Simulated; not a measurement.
Results of a calculation; reference values are marked as such.
Cu3.75+, configuration [Ar] 3d(up 4.25, down 3) (fractional occupations, a model configuration).

Code: a radial shooting solver on a logarithmic mesh with Libxc functionals. Model: scalar-relativistic Kohn-Sham, r2SCAN, spin-polarised, spherical densities, finite nucleus; meta-GGA in the generalised Kohn-Sham scheme; Fermi nuclear charge, rms radius 3.8823 fm.

Energy parts (eV):
total: -44926.854
kinetic: 45601.393
electron-nucleus: -106576.454
Hartree: 17840.839
exchange-correlation: -1792.632

Orbitals (lengths in bohr, moments of r in powers of bohr):
| orbital | occ. | eigenvalue (eV) | <r^4> | <r> |
|---|---|---|---|---|
| 1s up | 1 | -8943.512 | 0.00003449 | 0.05214 |
| 1s down | 1 | -8943.518 | 0.00003449 | 0.05214 |
| 2s up | 1 | -1139.450 | 0.007387 | 0.2349 |
| 2s down | 1 | -1138.336 | 0.007365 | 0.2347 |
| 2p up | 3 | -990.5373 | 0.005537 | 0.2064 |
| 2p down | 3 | -989.6961 | 0.005515 | 0.2063 |
| 3s up | 1 | -182.8932 | 0.5069 | 0.6996 |
| 3s down | 1 | -180.8067 | 0.5114 | 0.7009 |
| 3p up | 3 | -138.2156 | 0.6561 | 0.7275 |
| 3p down | 3 | -136.1406 | 0.6653 | 0.7296 |
| 3d up | 4.25 | -66.3781 | 1.466 | 0.8105 |
| 3d down | 3 | -64.3288 | 1.550 | 0.8188 |

The highest occupied level is 3d down at -64.329 eV. The spin density at the nucleus is -0.307 e/bohr^3 (1s 0.006, 2s -1.287, 3s 0.974).

Time and hardware: the calculation behind this took 0.19 s (wall time) on one thread (processor not recorded).
